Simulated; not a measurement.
Start from `[CH3][Sc]([Cl])[Cl]` and change one atom or group to get `[CH3][Sc]([Cl])[O][SiH3]`.

PBE0-D4/def2-TZVP geometries, multiplicity 1. Each molecule was computed in one conformer, which needn't be the lowest.

Scalar relativity is left out up to krypton.

```tsv
property	`[CH3][Sc]([Cl])[Cl]`
HOMO–LUMO gap (ωB97M-V/def2-TZVPP) / eV	9.13
HOMO energy (PBE/def2-TZVPP) / eV	-6.45
size of the dipole moment (B3LYP/def2-TZVPP) / D	1.40
HOMO energy (PBE0/def2-TZVPP) / eV	-7.81
LUMO energy (PBE0/def2-TZVPP) / eV	-2.72
HOMO–LUMO gap (B3LYP/def2-TZVPP) / eV	4.45
```

(1) What does the change do to each property? (An estimate is asked.)

Answers

(1) Computed: 
```tsv
property	`[CH3][Sc]([Cl])[O][SiH3]`	shift
HOMO–LUMO gap (ωB97M-V/def2-TZVPP) / eV	9.03	-0.10
HOMO energy (PBE/def2-TZVPP) / eV	-6.10	0.35
size of the dipole moment (B3LYP/def2-TZVPP) / D	1.60	0.20
HOMO energy (PBE0/def2-TZVPP) / eV	-7.44	0.37
LUMO energy (PBE0/def2-TZVPP) / eV	-2.35	0.37
HOMO–LUMO gap (B3LYP/def2-TZVPP) / eV	4.45	0.00
```

Dipoles are sizes alone; their direction can turn.

B3LYP here is the variant with VWN-RPA as its local correlation; programs differ in this.

Wall-clock times of runs on species here: PBE0-D4/def2-TZVP vibrational analysis (2 runs), 76 to 83 s each. They ran on 2 to 4 threads of AMD EPYC 7R13 or Arm Neoverse V2, plus one NVIDIA H100 GPU for one of the runs. Shared hosts and GPUs; development build.
